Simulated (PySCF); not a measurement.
# Simulated absorption spectrum

C2H5AlOSi.
Cartesian coordinates in Å at the PBE0-D3(BJ)/def2-SVP level; atoms count from 1:
```
atom  x, y, z in Å
C1     3.211   -0.671   -0.698
C2     2.207    0.011   -0.565
Al3    0.653    1.098   -0.367
O4    -0.789    0.367    0.138
Si5   -2.180   -0.370    0.622
H6     4.095   -1.274   -0.813
H7     0.669    2.645   -0.657
H8    -2.475   -1.545   -0.253
H9    -2.050   -0.840    2.035
H10   -3.328    0.585    0.540
```

Method used: PySCF 2.14.0, density-fitted response routines, TDDFT B3LYP/def2-SVPD, vertical, gas phase, core orbitals frozen in the response.

Each state is given a Gaussian of 0.25 eV full width at half maximum, with ε(max) = 2.175×10⁸ f / Δν̃ (Δν̃ the width in cm⁻¹). The cross-section is σ = 3.8235×10⁻²¹ ε cm², given in Mb (10⁻¹⁸ cm²). The width is an assumption, not a result. The curve ends short of the highest state used, and states not computed would add to its high-energy end.

E (eV), σ (Mb) and a bar:
```
     4.71       0.00 
     4.75       0.00 
     4.78       0.00 
     4.82       0.01 
     4.85       0.01 
     4.88       0.02 
     4.92       0.04 
     4.95       0.06 
     4.98       0.09 
     5.02       0.12 
     5.05       0.14 
     5.08       0.15 
     5.12       0.15 
     5.15       0.13 
     5.19       0.11 
     5.22       0.12 
     5.25       0.16 
     5.29       0.36 
     5.32       0.71 #
     5.35       1.36 #
     5.39       2.88 ###
     5.42       4.62 #####
     5.45       6.84 #######
     5.49      10.24 ###########
     5.52      12.63 ##############
     5.55      14.42 ###############
     5.59      15.28 ################
     5.62      14.63 ################
     5.66      12.34 #############
     5.69      10.05 ###########
     5.72       7.69 ########
     5.76       4.95 #####
     5.79       3.36 ####
     5.82       2.20 ##
     5.86       1.18 #
     5.89       0.72 #
     5.92       0.44 
     5.96       0.28 
     5.99       0.34 
     6.03       0.74 #
     6.06       1.46 ##
     6.09       2.74 ###
     6.13       5.69 ######
     6.16       9.02 ##########
     6.19      13.23 ##############
     6.23      19.53 #####################
     6.26      23.85 ##########################
     6.29      26.93 #############################
     6.33      27.99 ##############################
     6.36      26.28 ############################
     6.40      21.44 #######################
     6.43      16.92 ##################
     6.46      12.62 ##############
     6.50       8.37 #########
     6.53       6.73 #######
     6.56       6.48 #######
```

Problem. Where are the band maxima, and which computed states make them?

Solution. 244 nm (5.09 eV), ε about 40, made up of S1 (100%); 222 nm (5.59 eV), ε about 4000, made up of S2 (97%); 196 nm (6.32 eV), ε about 7300, made up of S5 (100%) (ε in L mol⁻¹ cm⁻¹; maxima over ε = 5, shares over 10%). At its high-energy end, 6.56 eV, the curve is still rising (ε about 1700, from S5, S6 and S7). The states used: S1 5.09 eV (f 0.0004); S2 5.58 eV (f 0.036); S3 5.74 eV (f 0.0032); S4 6.19 eV (f 0.0004); S5 6.32 eV (f 0.068); S6 6.70 eV (f 0.013); S7 6.72 eV (f 0.010); S8 6.88 eV (f 0.093); S9 6.96 eV (f 0.0020); S10 7.16 eV (f 0.031).

Problem. Coming from long wavelengths, where does ε first pass 100 L mol⁻¹ cm⁻¹?

Solution. At about 234 nm (5.29 eV), 0.20 eV above S1.

Problem. On this curve, what absorbance would a 10⁻⁴ mol/L sample give at 222 nm over a 1 cm path?

Solution. 222 nm is 5.585 eV, where ε is about 4000 L mol⁻¹ cm⁻¹, so A = ε c l ≈ 0.4 (Beer–Lambert, with the gas-phase spectrum and the assumed width).

Problem. What would ε be at 6.32 eV, the highest of these maxima, with half the width (0.125 eV)?

Solution. About 14600 L mol⁻¹ cm⁻¹ against 7350, a factor of about 1.99; a lone state at its own centre would give exactly 2.

All these states lie below the vertical ionisation energy of 10.57 eV (ΔSCF).

Timing: the TDDFT B3LYP/def2-SVPD run behind this (10 atoms in its input) took 66 s (wall time) on one thread (processor not recorded).
